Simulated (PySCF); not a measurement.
²⁹Si chemical shifts

Averaged over atoms made equivalent by symmetry, fast rotation or ring inversion, single conformer, relativity neglected, gas phase. Shielding tensors at PBE0/pcSseg-1 (GIAO); geometry from GFN2-xTB; PySCF 2.14.0 with density-fitted response routines.

Shieldings were converted by a linear fit to measured shifts: ²⁹Si (scatter 8.9 ppm rms, 25.8 ppm with the 6 outliers that the fit left out vs TMS, solution or neat liquid). A few per cent of atoms miss by over 2 rms, more outside the fitted compound classes.

**Question.** Give the ²⁹Si shifts of `O[Si@H]([SiH3])S[SiH3]`, `N#C[C@@]([SiH3])(C=O)O[SiH3]`, `C[SiH2]C[C@@H](CF)[SiH2]S`, `CC[Si]([SiH3])([SiH3])CN[SiH3]`, `C=C(C)[SiH2]C#CC#CC=O`, `N#CC1=C[SiH2]S1`.

**Answer.** 
```json
{"compound": "[OH:1][Si@H:2]([SiH3:3])[S:4][SiH3:5]", "environment": "Si2: silicon bonded to O, S, Si, H", "δ (ppm)": "-0.2"}
{"compound": "[OH:1][Si@H:2]([SiH3:3])[S:4][SiH3:5]", "environment": "Si5: silicon bonded to S, 3 H", "δ (ppm)": "-61.4"}
{"compound": "[OH:1][Si@H:2]([SiH3:3])[S:4][SiH3:5]", "environment": "Si3: silicon bonded to Si, 3 H", "δ (ppm)": "-106.6"}
{"compound": "[N:1]#[C:2][C@@:3]([SiH3:4])([CH:5]=[O:6])[O:7][SiH3:8]", "environment": "Si8: silicon bonded to O, 3 H", "δ (ppm)": "-36.8"}
{"compound": "[N:1]#[C:2][C@@:3]([SiH3:4])([CH:5]=[O:6])[O:7][SiH3:8]", "environment": "Si4: silicon bonded to C, 3 H", "δ (ppm)": "-47.1"}
{"compound": "[CH3:1][SiH2:2][CH2:3][C@@H:4]([CH2:5][F:6])[SiH2:7][SH:8]", "environment": "Si7: silicon bonded to C, S, 2 H", "δ (ppm)": "-31.2"}
{"compound": "[CH3:1][SiH2:2][CH2:3][C@@H:4]([CH2:5][F:6])[SiH2:7][SH:8]", "environment": "Si2: silicon bonded to 2 C, 2 H", "δ (ppm)": "-41.4"}
{"compound": "[CH3:1][CH2:2][Si:3]([SiH3:4])([SiH3:5])[CH2:6][NH:7][SiH3:8]", "environment": "Si3: silicon bonded to 2 C, 2 Si", "δ (ppm)": "-34.7"}
{"compound": "[CH3:1][CH2:2][Si:3]([SiH3:4])([SiH3:5])[CH2:6][NH:7][SiH3:8]", "environment": "Si8: silicon bonded to N, 3 H", "δ (ppm)": "-52.1"}
{"compound": "[CH3:1][CH2:2][Si:3]([SiH3:4])([SiH3:5])[CH2:6][NH:7][SiH3:8]", "environment": "Si4/5: silicon bonded to Si, 3 H (×2)", "δ (ppm)": "-104.6"}
{"compound": "C=C(C)[SiH2]C#CC#CC=O", "environment": "silicon bonded to 2 C, 2 H", "δ (ppm)": "-63.2"}
{"compound": "N#CC1=C[SiH2]S1", "environment": "silicon bonded to C, S, 2 H, in a 4-membered ring", "δ (ppm)": "-32.0"}
```

**Question.** Match the shifts 10.3, -37.7, -58.3 ppm to `CN[SiH2]c1ccccn1`, `C=CC[SiH2]C#CC#CC=O`, `CC[Si@@H](Cl)SCC(C)=S`.

**Answer.** 10.3: CC[Si@@H](Cl)SCC(C)=S (silicon bonded to C, Cl, S, H); -37.7: CN[SiH2]c1ccccn1 (silicon bonded to C, N, 2 H); -58.3: C=CC[SiH2]C#CC#CC=O (silicon bonded to 2 C, 2 H).

Timing: 9 timed runs behind this (PBE0/pcSseg-1 NMR shielding; inputs of 9 to 25 atoms) took 25 to 85 s of wall time each (median 53 s), on one thread of various Arm Neoverse processors. The hosts were shared with other jobs.
